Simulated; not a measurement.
Results of a calculation; reference values are marked as such.
Isoelectronic series with 30 electrons, each ion in its NIST ground configuration. Level of theory: scalar-relativistic Kohn-Sham, SCAN, spin-polarised, spherical densities, finite nucleus; meta-GGA in the generalised Kohn-Sham scheme; Fermi nuclear charge, rms radius of each element as measured or else 0.836 A^(1/3) + 0.57 fm (a radial shooting solver on a logarithmic mesh with Libxc functionals). Total energies (hartree) and orbital eigenvalues (eV):

ion,configuration,E (hartree),4s,3d,3p
Yb40+,[Ar] 3d10 4s2,-13048.7707,-1964.045,-3275.134,-3719.477
Hg50+,[Ar] 3d10 4s2,-17767.6292,-2967.586,-4868.920,-5471.210
At55+,[Ar] 3d10 4s2,-20465.3421,-3559.738,-5783.682,-6483.031
Th60+,[Ar] 3d10 4s2,-23408.6686,-4217.729,-6777.780,-7588.959
Am65+,[Ar] 3d10 4s2,-26617.9907,-4947.132,-7851.827,-8791.931
Fm70+,[Ar] 3d10 4s2,-30118.4840,-5754.907,-9006.473,-10095.21
Db75+,[Ar] 3d10 4s2,-33939.0250,-6649.328,-10242.43,-11502.34
Ds80+,[Ar] 3d10 4s2,-38118.1234,-7641.196,-11560.43,-13017.23

Time and hardware: 8 timed runs behind this needed 0.19 to 1.5 s of wall time each (median 0.31 s), on one thread (processor not recorded).
